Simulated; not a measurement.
Input:

Input:
```yaml
crystal:
  periodic: [false, false, false]
  atoms:
    - {symbol: C, position_ang: [1.68921057, -0.38959497, -0.52708370]}
    - {symbol: C, position_ang: [0.75462190, 0.15395693, 0.24251572]}
    - {symbol: C, position_ang: [-0.62612724, 0.49238941, -0.22442466]}
    - {symbol: O, position_ang: [-1.62950208, -0.17134035, 0.54492743]}
    - {symbol: H, position_ang: [1.50020664, -0.61143889, -1.57187190]}
    - {symbol: H, position_ang: [2.67602028, -0.62453304, -0.14926218]}
    - {symbol: H, position_ang: [0.95992023, 0.36218275, 1.28875840]}
    - {symbol: H, position_ang: [-0.72965390, 0.26416257, -1.29209074]}
    - {symbol: H, position_ang: [-0.82542426, 1.55786458, -0.09042587]}
    - {symbol: H, position_ang: [-1.45128369, -1.11802335, 0.50942869]}
basis:
  gaussian:
    orbitals: def2-TZVPD
hamiltonian:
  xc: {name: PBE}
total_charge: 1
magnetization: {spin_polarized: true, initial_magnetization: 1}
```

Problem. Predict the final energy.

Solution. -192.59788 Eh (PBE/def2-TZVPD). The basis has 205 functions.
